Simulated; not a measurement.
Basis sets compared for SiH(NMeEt)3 (C9H25N3Si). The state is a singlet with charge 0. Geometry PBE-D4/def2-SVP. The program on 4 threads of Arm Neoverse N1 on a shared host; times are rough, and most runs start from earlier orbitals.

Cartesian coordinates in Å:
```
Si 0.0675 -0.2474 0.0227
H 0.5050 -1.6862 0.1632
N -1.0286 0.1183 1.3341
C -1.0286 1.3749 2.0537
C -2.0627 -0.8403 1.6998
C -1.8639 -1.4932 3.0739
H -1.9773 1.9491 1.9067
H -0.8949 1.2445 3.1535
H -0.1917 2.0074 1.6967
H -3.0681 -0.3488 1.6616
H -2.0930 -1.6343 0.9200
H -2.6798 -2.2123 3.2931
H -0.8986 -2.0402 3.1100
H -1.8581 -0.7411 3.8902
N -0.7300 -0.0470 -1.5200
C -1.9593 0.6952 -1.7047
C -0.1288 -0.6174 -2.7181
C -0.8937 -1.8102 -3.3061
H -1.8232 1.5773 -2.3788
H -2.7799 0.0772 -2.1402
H -2.3179 1.0703 -0.7258
H -0.0154 0.1757 -3.4999
H 0.9086 -0.9357 -2.4689
H -0.3851 -2.2006 -4.2115
H -0.9637 -2.6329 -2.5645
H -1.9265 -1.5315 -3.6016
N 1.4850 0.7719 0.1035
C 1.7005 1.9252 -0.7451
C 2.5001 0.5113 1.1154
C 3.8324 -0.0065 0.5584
H 1.7489 2.8776 -0.1605
H 2.6439 1.8591 -1.3371
H 0.8663 2.0145 -1.4688
H 2.6815 1.4371 1.7181
H 2.0912 -0.2333 1.8349
H 4.5606 -0.1876 1.3755
H 3.6819 -0.9592 0.0091
H 4.2955 0.7191 -0.1423
```

Binding counts from free atoms (Si triplet, H doublet, N quartet, C triplet) in the same basis, without a counterpoise term.

```
           level  functions  energy (Eh)  HOMO (eV)  LUMO (eV)  binding per atom (eV)  wall time
 PBE-D4/def2-SVP        311    -810.5105      -4.46       0.54                   4.12       13 s
PBE0-D4/def2-SVP        311    -810.6273      -5.77       1.39                   4.07       26 s
```

Task: Estimate the rows for PBE-D4/def2-TZVP, PBE0-D4/def2-TZVP.

Result: 
```tsv
level	functions	energy (Eh)	HOMO (eV)	LUMO (eV)	binding per atom (eV)	wall time
PBE-D4/def2-TZVP	559	-811.1853	-4.60	0.05	4.09	26 s
PBE0-D4/def2-TZVP	559	-811.2874	-5.86	0.84	4.03	65 s
```
